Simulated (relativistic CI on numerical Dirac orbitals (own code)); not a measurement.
Radial Dirac CI calculation of Cf3+: levels, rates and radial parameters.

Command:

```sh
python run_levels.py task.json out
```

Input:

```
atom Cf  Z=98  charge=3  electrons=95
nucleus A=251  rms_radius_fm=5.8435
hamiltonian dirac-coulomb  breit=on  qed=on  c_scale=1
orbitals kli  potential=per-configuration
slater_scale 0.85
correlation p86
mixing on
configurations
  [Rn] 5f9
  [Rn] 5f8 6d
  [Rn] 5f8 7s
  [Rn] 5f8 7p
  [Rn] 5f8 5g
  [Xe] 4f14 5d10 5f11 6s2 6p4
  [Xe] 4f14 5d10 5f10 6s2 6p5
  [Rn] 5f7 7s2
  [Rn] 5f8 6f
end
```

Hardware: one thread of Neoverse-V1, on a shared host. Rates were computed among at most 60 levels.

(1) How large is the problem, and how long does it take?

## Answers

(1) 14714 determinants at the lowest M give 14714 levels; 93 SCF iterations in all; about 36 s of CPU and 0.73 GiB at the peak.
